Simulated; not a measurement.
Input:

Input:
```yaml
crystal:
  periodic: [false, false, false]
  atoms:
    - {symbol: B, position_ang: [-1.03929903, -1.88543556, 0.43995818]}
    - {symbol: H, position_ang: [-1.94445218, -1.63127486, -0.36109026]}
    - {symbol: I, position_ang: [0.13473485, 0.20865005, -0.03469246]}
basis:
  gaussian:
    orbitals: def2-SVPD
total_charge: -1
magnetization: {spin_polarized: false}
correlation: {method: ccsd_t, electrons: outside_noble_gas}
```

**Question.** Predict the final energy.

**Answer.** -322.08061 Eh (CCSD(T)/def2-SVPD). The basis has 63 functions.
